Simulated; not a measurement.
`C[SiH2]C(O)O` and `OCC(O)O` differ in one atom or group.

PBE0-D4/def2-TZVP geometries, multiplicity 1. Each molecule was computed in one conformer, which needn't be the lowest.

```json
{"property": "size of the dipole moment (B3LYP/def2-TZVPP) / D", "`C[SiH2]C(O)O`": "0.60"}
{"property": "size of the dipole moment (ωB97M-V/def2-TZVPP) / D", "`C[SiH2]C(O)O`": "0.60"}
{"property": "HOMO energy (B3LYP/def2-TZVPP) / eV", "`C[SiH2]C(O)O`": "-7.45"}
{"property": "LUMO energy (PBE/def2-TZVPP) / eV", "`C[SiH2]C(O)O`": "-0.13"}
{"property": "HOMO–LUMO gap (B3LYP/def2-TZVPP) / eV", "`C[SiH2]C(O)O`": "7.87"}
{"property": "HOMO–LUMO gap (ωB97M-V/def2-TZVPP) / eV", "`C[SiH2]C(O)O`": "12.22"}
```

**Question.** Give the same properties after the change, and the shifts. (Estimate.)

**Answer.** The program gave:
| property | `OCC(O)O` | shift |
| --- | --- | --- |
| size of the dipole moment (B3LYP/def2-TZVPP) / D | 1.04 | 0.44 |
| size of the dipole moment (ωB97M-V/def2-TZVPP) / D | 1.05 | 0.45 |
| HOMO energy (B3LYP/def2-TZVPP) / eV | -7.84 | -0.39 |
| LUMO energy (PBE/def2-TZVPP) / eV | -0.05 | 0.08 |
| HOMO–LUMO gap (B3LYP/def2-TZVPP) / eV | 8.30 | 0.43 |
| HOMO–LUMO gap (ωB97M-V/def2-TZVPP) / eV | 12.83 | 0.61 |

With PBE0 the HOMO falls by 0.42 eV and the LUMO rises by 0.12 eV, so the gap widens by about 0.54 eV. PBE moves the HOMO by -0.23 eV and ωB97M-V by -0.54 eV. Dipoles are sizes alone; their direction can turn.

B3LYP here is the variant with VWN-RPA as its local correlation; programs differ in this.

Positive LUMOs are unbound, so they and the gaps depend on the basis.

Wall-clock times of runs on species here (11 to 13 atoms): PBE0-D4/def2-TZVPP single point (2 runs), 2.4 to 2.5 s each; wB97M-V/def2-TZVPP single point (2 runs), 8 to 9 s each; PBE0-D4/def2-TZVP relaxation (2 runs), 22 s each. They ran on 4 threads of Arm Neoverse V1 or Intel Xeon Platinum 8488C. The hosts were shared, and the program was a development build.
